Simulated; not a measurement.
All-electron atom: Co3+ in [Ar] 3d6 (the NIST ground configuration).

Method: Dirac Kohn-Sham, PBE, spin-unpolarised, spherical densities, finite nucleus; open shells fill j = l - 1/2 first; Fermi nuclear charge, rms radius 3.7875 fm; computed with a radial shooting solver on a logarithmic mesh with Libxc functionals.

Energy parts (eV):
total: -37848.861
kinetic: 38420.224
electron-nucleus: -89838.686
Hartree: 15157.124
exchange-correlation: -1587.523

Orbitals (lengths in bohr, moments of r in powers of bohr):
| orbital | occ. | eigenvalue (eV) | <r> |
|---|---|---|---|
| 1s1/2 | 2 | -7630.376 | 0.05619 |
| 2s1/2 | 2 | -937.9161 | 0.2553 |
| 2p1/2 | 2 | -818.7874 | 0.2228 |
| 2p3/2 | 4 | -803.9656 | 0.2259 |
| 3s1/2 | 2 | -140.6746 | 0.7682 |
| 3p1/2 | 2 | -104.9707 | 0.7992 |
| 3p3/2 | 4 | -103.0779 | 0.8083 |
| 3d3/2 | 4 | -45.2580 | 0.9384 |
| 3d5/2 | 2 | -45.0373 | 0.9422 |

The highest occupied level is 3d5/2 at -45.037 eV. For comparison, the ionisation energy in NIST's Atomic Spectra Database is 51.3 eV (semi-empirical). In exact Kohn-Sham theory the highest level is minus the ionisation energy, but local and semilocal functionals leave it too shallow, through self-interaction and a potential that decays too fast; potentials with the right tail come closer. Summed over all electrons, <r^2> = 13.17 bohr^2, which gives a Langevin (diamagnetic) susceptibility term of -10.4 x 10^-6 cm^3/mol. The electron density at the nucleus is 1.723e+04 e/bohr^3.

Beside tabulated values, note that spin-unpolarised runs miss the spin-polarisation part of the exchange energy of open shells.

Time and hardware: the run behind this took 0.11 s (wall time) on one thread (processor not recorded).
